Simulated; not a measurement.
Values are calculated unless marked as measured or tabulated.
The polonium ion Po+, 83 electrons, occupied as [Xe] 4f14 5d10 6s1 6p3 7p1 (not the ground configuration). Level of theory: scalar-relativistic Kohn-Sham, BLYP, spin-polarised, spherical densities, finite nucleus; open shells are filled with parallel spins first (spin-orbit coupling, left out, can overturn this in heavy ions); Fermi nuclear charge, rms radius 5.5628 fm (a radial shooting solver on a logarithmic mesh with Libxc functionals). Some entries of the table are withheld. Estimate them.

| orbital | occ. | eigenvalue (eV) | <1/r> (bohr^-1) | r(max) (bohr) |
|---|---|---|---|---|
| 1s up | 1 | -93234.05 | 105.2 | 0.009481 |
| 1s down | 1 | -93233.95 | 105.2 | 0.009481 |
| 2s up | 1 | -16841.13 | 24.73 | 0.05526 |
| 2s down | 1 | -16841.08 | 24.73 | 0.05526 |
| 2p up | 3 | -14374.55 | 21.54 | 0.04622 |
| 2p down | 3 | -14374.49 | 21.54 | 0.04622 |
| 3s up | 1 | -4098.548 | 9.161 | 0.1559 |
| 3s down | 1 | -4098.486 | 9.161 | 0.1559 |
| 3p up | 3 | -3395.972 | 8.241 | 0.1565 |
| 3p down | 3 | -3395.905 | 8.241 | 0.1565 |
| 3d up | 5 | -2699.440 | 7.719 | 0.1275 |
| 3d down | 5 | -2699.378 | 7.719 | 0.1275 |
| 4s up | 1 | -964.2884 | 3.958 | 0.3496 |
| 4s down | 1 | -964.1843 | 3.958 | 0.3496 |
| 4p up | 3 | -734.0321 | 3.546 | 0.3696 |
| 4p down | 3 | -733.9201 | 3.546 | 0.3696 |
| 4d up | 5 | -473.7413 | 3.193 | 0.3748 |
| 4d down | 5 | -473.6148 | 3.193 | 0.3748 |
| 4f up | 7 | -187.9911 | 2.814 | 0.3345 |
| 4f down | 7 | -187.8505 | 2.814 | 0.3345 |
| 5s up | 1 | -186.6661 | 1.694 | 0.7527 |
| 5s down | 1 | -186.3844 | 1.694 | 0.7529 |
| 5p up | 3 | -121.0206 | 1.455 | 0.8389 |
| 5p down | 3 | -120.7083 | 1.457 | 0.8391 |
| 5d up | 5 | (1) | 1.119 | 0.9973 |
| 5d down | 5 | (2) | 1.130 | 0.9949 |
| 6s up | 1 | -30.9677 | 0.6529 | (3) |
| 6s down | 0 | -28.6488 | 0.6585 | (4) |
| 6p up | 3 | -18.0495 | 0.5161 | 2.156 |
| 6p down | 0 | -15.7297 | 0.5067 | 2.163 |
| 7p up | 1 | -4.8831 | 0.2008 | 5.732 |

Answer. 
(1) 5d up eigenvalue (eV): -48.0185
(2) 5d down eigenvalue (eV): -47.3178
(3) 6s up r(max) (bohr): 1.763
(4) 6s down r(max) (bohr): 1.744

Timing: the run behind this took 0.44 s of wall time on one thread (processor not recorded).
